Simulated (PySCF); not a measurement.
PySCF input (HF/def2-TZVPD):

```python
from pyscf import gto, scf, dft

mol = gto.M(
    atom='''
    In    0.05733236   -0.09927199   -0.24914289
    F    -1.71727642   -0.80244287    0.47243683
    F    -0.07684334    1.93697527   -0.24160162
    F     1.48197692   -0.59405154    1.12560944
    ''',
    basis='def2-tzvpd',
    ecp='def2-tzvp',
    charge=-1,
    spin=1,
    verbose=4,
)

mf = scf.UHF(mol).density_fit(auxbasis='def2-universal-jkfit')
mf.conv_tol = 1e-9
mf.max_cycle = 100
mf.max_memory = 1500
mf.kernel()
if not mf.converged:
    mf = mf.newton()
    mf.kernel(mf.make_rdm1())
for _ in range(2):
    mo, _, stable, _ = mf.stability(return_status=True)
    if stable:
        break
    mf.kernel(mf.make_rdm1(mo, mf.mo_occ))
mf.analyze()
```

Output:

```
ECP def2-tzvp not found for  F
PySCF version 2.14.0

[INPUT] verbose = 4
[INPUT] num. atoms = 4
[INPUT] num. electrons = 49
[INPUT] charge = -1
[INPUT] spin (= nelec alpha-beta = 2S) = 1
[INPUT] symmetry False subgroup None
[INPUT] Mole.unit = angstrom
[INPUT] Symbol           X                Y                Z      unit          X                Y                Z       unit  Magmom
[INPUT]  1 In     0.057332360000  -0.099271990000  -0.249142890000 AA    0.108342458475  -0.187596872941  -0.470811827983 Bohr   0.0
[INPUT]  2 F     -1.717276420000  -0.802442870000   0.472436830000 AA   -3.245182113974  -1.516397254910   0.892776219858 Bohr   0.0
[INPUT]  3 F     -0.076843340000   1.936975270000  -0.241601620000 AA   -0.145212867097   3.660352770355  -0.456560893051 Bohr   0.0
[INPUT]  4 F      1.481976920000  -0.594051540000   1.125609440000 AA    2.800530501726  -1.122594714476   2.127093564825 Bohr   0.0

nuclear repulsion = 186.332764749592
number of shells = 60
number of NR pGTOs = 262
number of NR cGTOs = 176
basis = def2-tzvpd
ecp = def2-tzvp

******** <class 'pyscf.df.df_jk.DFUHF'> ********
method = DFUHF
initial guess = minao
damping factor = 0
level_shift factor = 0
DIIS = <class 'pyscf.scf.diis.CDIIS'>
diis_start_cycle = 1
diis_space = 8
diis_damp = 0
SCF conv_tol = 1e-09
SCF conv_tol_grad = None
SCF max_cycles = 100
direct_scf = False
number electrons alpha = 25  beta = 24
Set gradient conv threshold to 3.16228e-05
******** <class 'pyscf.df.df.DF'> ********
auxbasis = def2-universal-jkfit
init E= -453.753662911719
  alpha nocc = 25  HOMO = -0.643969633686762  LUMO = -0.286888151492434
  beta  nocc = 24  HOMO = -0.917313760764984  LUMO = -0.643969633686762

WARN: HOMO -0.643969633686762 >= LUMO -0.643969633686762

cycle= 1 E= -487.383373851801  delta_E= -33.6  |g|=  1.3  |ddm|= 33.6
  alpha nocc = 25  HOMO = -0.0290665778662138  LUMO = 0.195606205889744
  beta  nocc = 24  HOMO = -0.171205848582957  LUMO = 0.144892837844189
  HOMO = -0.0290665778662  LUMO = 0.144892837844  gap/eV = 4.73368
cycle= 2 E= -487.718874109174  delta_E= -0.336  |g|= 0.598  |ddm|= 3.37
  alpha nocc = 25  HOMO = -0.126981525375832  LUMO = 0.199474385734968
  beta  nocc = 24  HOMO = -0.354555397307776  LUMO = 0.14326744495115
  HOMO = -0.126981525376  LUMO = 0.143267444951  gap/eV = 7.35385
cycle= 3 E= -487.806851588764  delta_E= -0.088  |g|= 0.104  |ddm|= 0.599
  alpha nocc = 25  HOMO = -0.145357640628735  LUMO = 0.199462372615474
  beta  nocc = 24  HOMO = -0.342429707059345  LUMO = 0.14509837981943
  HOMO = -0.145357640629  LUMO = 0.145098379819  gap/eV = 7.90371
cycle= 4 E= -487.812579013668  delta_E= -0.00573  |g|= 0.0414  |ddm|= 0.21
  alpha nocc = 25  HOMO = -0.147214423897722  LUMO = 0.200085375852434
[...]
  beta  nocc = 24  HOMO = -0.363213800131916  LUMO = 0.148956668260425
  HOMO = -0.15063700082  LUMO = 0.14895666826  gap/eV = 8.15236
Extra cycle  E= -487.814591963614  delta_E= -8.53e-12  |g|= 1.52e-06  |ddm|= 5.04e-06
converged SCF energy = -487.814591963614  <S^2> = 0.75350956  2S+1 = 2.0035065
uhf_internal: lowest eigs of H = [0.32676793 0.32793873 0.32794827]
<class 'pyscf.df.df_jk.DFUHF'> wavefunction is stable in the internal stability analysis
**** SCF Summaries ****
Total Energy =                        -487.814591963614077
Nuclear Repulsion Energy =             186.332764749592059
One-electron Energy =                -1137.478100627252843
Two-electron Energy =                  463.330743914046650
Two-electron Coulomb Energy =          509.815508657829696
DFT Exchange-Correlation Energy =      -46.484764743783046
HOMO-LUMO gap [eV] =                     8.152358978497361
**** MO energy ****
                             alpha | beta                alpha | beta
MO #1   energy= -26.0267447029897  | -26.0234261644071  occ= 1 | 1
MO #2   energy= -26.0267447025908  | -26.0234261640249  occ= 1 | 1
MO #3   energy= -26.0267417143212  | -26.0234214484784  occ= 1 | 1
MO #4   energy= -5.210096744568    | -5.20550444017715  occ= 1 | 1
MO #5   energy= -3.46977086326943  | -3.46556313038567  occ= 1 | 1
MO #6   energy= -3.46510986191567  | -3.46556313033247  occ= 1 | 1
MO #7   energy= -3.46510986185376  | -3.46442217190908  occ= 1 | 1
MO #8   energy= -1.2968728343754   | -1.28708900581305  occ= 1 | 1
MO #9   energy= -1.29520231272308  | -1.28545919373737  occ= 1 | 1
MO #10  energy= -1.29520231222285  | -1.2854591932852   occ= 1 | 1
MO #11  energy= -0.856914932565356 | -0.852117960888074 occ= 1 | 1
MO #12  energy= -0.855238269010598 | -0.852117960867273 occ= 1 | 1
MO #13  energy= -0.855238269006229 | -0.850431025967373 occ= 1 | 1
MO #14  energy= -0.853788501859168 | -0.850431025891358 occ= 1 | 1
MO #15  energy= -0.853788501801878 | -0.850108617595328 occ= 1 | 1
MO #16  energy= -0.45909626226204  | -0.436596340650304 occ= 1 | 1
MO #17  energy= -0.405598683480933 | -0.392566226591074 occ= 1 | 1
MO #18  energy= -0.405598683124976 | -0.392566226503536 occ= 1 | 1
MO #19  energy= -0.395169958950441 | -0.384587579303563 occ= 1 | 1
MO #20  energy= -0.385221206939063 | -0.377979603166787 occ= 1 | 1
MO #21  energy= -0.385221206740884 | -0.377979602725344 occ= 1 | 1
MO #22  energy= -0.378964936733572 | -0.376524417970303 occ= 1 | 1
MO #23  energy= -0.374395453799435 | -0.363213800470776 occ= 1 | 1
MO #24  energy= -0.374395453560491 | -0.363213800131916 occ= 1 | 1
MO #25  energy= -0.150637000820065 | 0.148956668260425  occ= 1 | 0
MO #26  energy= 0.180777039422826  | 0.200883131635649  occ= 0 | 0
MO #27  energy= 0.191768909206377  | 0.200883131746146  occ= 0 | 0
MO #28  energy= 0.191768909357288  | 0.205815775565232  occ= 0 | 0
MO #29  energy= 0.202546287659407  | 0.216576141707132  occ= 0 | 0
MO #30  energy= 0.215209047997785  | 0.216576141707894  occ= 0 | 0
MO #31  energy= 0.215209048025848  | 0.225110547182057  occ= 0 | 0
MO #32  energy= 0.224259197782147  | 0.230444575444452  occ= 0 | 0
MO #33  energy= 0.229712171162674  | 0.230444575553656  occ= 0 | 0
MO #34  energy= 0.229712171275528  | 0.234764443227802  occ= 0 | 0
MO #35  energy= 0.319539008974801  | 0.322166920341283  occ= 0 | 0
MO #36  energy= 0.329274708953     | 0.339732095779951  occ= 0 | 0
MO #37  energy= 0.329274709412588  | 0.339732096232638  occ= 0 | 0
MO #38  energy= 0.373875237663994  | 0.376081946806284  occ= 0 | 0
MO #39  energy= 0.37554550513477   | 0.382502131168508  occ= 0 | 0
MO #40  energy= 0.379490925552988  | 0.382502131299041  occ= 0 | 0
MO #41  energy= 0.379490925944064  | 0.386172059949196  occ= 0 | 0
MO #42  energy= 0.38284621263792   | 0.41157392875209   occ= 0 | 0
MO #43  energy= 0.382846212869998  | 0.41157392946414   occ= 0 | 0
MO #44  energy= 0.401205260116365  | 0.412956216247211  occ= 0 | 0
MO #45  energy= 0.413919955465328  | 0.418007207244424  occ= 0 | 0
MO #46  energy= 0.41391995560413   | 0.418007207392115  occ= 0 | 0
MO #47  energy= 0.522431537574918  | 0.535794317302855  occ= 0 | 0
MO #48  energy= 0.528742675790348  | 0.549526385808248  occ= 0 | 0
MO #49  energy= 0.543168642537697  | 0.549526386143593  occ= 0 | 0
MO #50  energy= 0.543168642828186  | 0.555277498081515  occ= 0 | 0
MO #51  energy= 0.558615300903756  | 0.574348766629525  occ= 0 | 0
MO #52  energy= 0.558615300948433  | 0.57434876682538   occ= 0 | 0
MO #53  energy= 0.612364746785889  | 0.622821015769908  occ= 0 | 0
MO #54  energy= 0.641932990194206  | 0.651183107132792  occ= 0 | 0
MO #55  energy= 0.64193299110422   | 0.651183107990215  occ= 0 | 0
MO #56  energy= 0.764067696859769  | 0.774217203871636  occ= 0 | 0
MO #57  energy= 0.837177541110009  | 0.842513566982195  occ= 0 | 0
MO #58  energy= 0.837177541378721  | 0.842513567330892  occ= 0 | 0
MO #59  energy= 0.842904520180349  | 0.844195106502292  occ= 0 | 0
MO #60  energy= 0.855214795313254  | 0.865589107206827  occ= 0 | 0
MO #61  energy= 0.860020587298932  | 0.865589107586121  occ= 0 | 0
MO #62  energy= 0.860020587386647  | 0.874245249490164  occ= 0 | 0
MO #63  energy= 0.872862864872237  | 0.874245250645531  occ= 0 | 0
MO #64  energy= 0.872862866323302  | 0.875577011710666  occ= 0 | 0
MO #65  energy= 0.97939899337444   | 0.981114489880742  occ= 0 | 0
MO #66  energy= 0.979398993796378  | 0.98111449028831   occ= 0 | 0
MO #67  energy= 1.0096801137903    | 1.01299826092449   occ= 0 | 0
MO #68  energy= 1.02217105706186   | 1.0261939243331    occ= 0 | 0
MO #69  energy= 1.02217105775043   | 1.02619392496015   occ= 0 | 0
MO #70  energy= 1.02678948166381   | 1.02720100524538   occ= 0 | 0
MO #71  energy= 1.04850640679358   | 1.05646280722091   occ= 0 | 0
MO #72  energy= 1.07498445046011   | 1.08725883154011   occ= 0 | 0
MO #73  energy= 1.07498445154236   | 1.0872588326175    occ= 0 | 0
MO #74  energy= 1.1300733678168    | 1.13249164178944   occ= 0 | 0
MO #75  energy= 1.1309782242654    | 1.1376985472711    occ= 0 | 0
MO #76  energy= 1.13097822460415   | 1.1376985476517    occ= 0 | 0
MO #77  energy= 1.21737958227467   | 1.23039143943432   occ= 0 | 0
MO #78  energy= 1.27963213266257   | 1.29089562347793   occ= 0 | 0
MO #79  energy= 1.28125218014196   | 1.29443118426114   occ= 0 | 0
MO #80  energy= 1.28125218067118   | 1.29443118464961   occ= 0 | 0
MO #81  energy= 1.2920061852852    | 1.30003330748405   occ= 0 | 0
MO #82  energy= 1.29200618641892   | 1.30003330754477   occ= 0 | 0
MO #83  energy= 1.35737558076279   | 1.37163080829101   occ= 0 | 0
MO #84  energy= 1.35931491374976   | 1.38083891456696   occ= 0 | 0
MO #85  energy= 1.35931491446729   | 1.38083891517902   occ= 0 | 0
MO #86  energy= 1.45448167099718   | 1.46184994233428   occ= 0 | 0
MO #87  energy= 1.46245309445525   | 1.46428800510581   occ= 0 | 0
MO #88  energy= 1.48119437393221   | 1.48298851184832   occ= 0 | 0
MO #89  energy= 1.48119437414653   | 1.48298851205969   occ= 0 | 0
MO #90  energy= 1.55089762482129   | 1.56097856864137   occ= 0 | 0
MO #91  energy= 1.5508976254174    | 1.56097856920011   occ= 0 | 0
MO #92  energy= 1.59564634488996   | 1.60787629784928   occ= 0 | 0
MO #93  energy= 1.68164066604428   | 1.68430309679134   occ= 0 | 0
MO #94  energy= 1.68164066695847   | 1.68430309770039   occ= 0 | 0
MO #95  energy= 1.68628423553921   | 1.6932003883225    occ= 0 | 0
MO #96  energy= 1.91601759462738   | 1.91841002162114   occ= 0 | 0
MO #97  energy= 1.91601759498803   | 1.9184100219846    occ= 0 | 0
MO #98  energy= 2.68660087728513   | 2.69187259663303   occ= 0 | 0
MO #99  energy= 2.72093917346688   | 2.72511199178709   occ= 0 | 0
MO #100 energy= 2.7391627810016    | 2.74211909440575   occ= 0 | 0
MO #101 energy= 2.73916278170892   | 2.74211909512071   occ= 0 | 0
MO #102 energy= 2.75487963280206   | 2.75788368805821   occ= 0 | 0
MO #103 energy= 2.76346691705054   | 2.76722591420253   occ= 0 | 0
MO #104 energy= 2.7634669171907    | 2.76722591436147   occ= 0 | 0
[...]
```
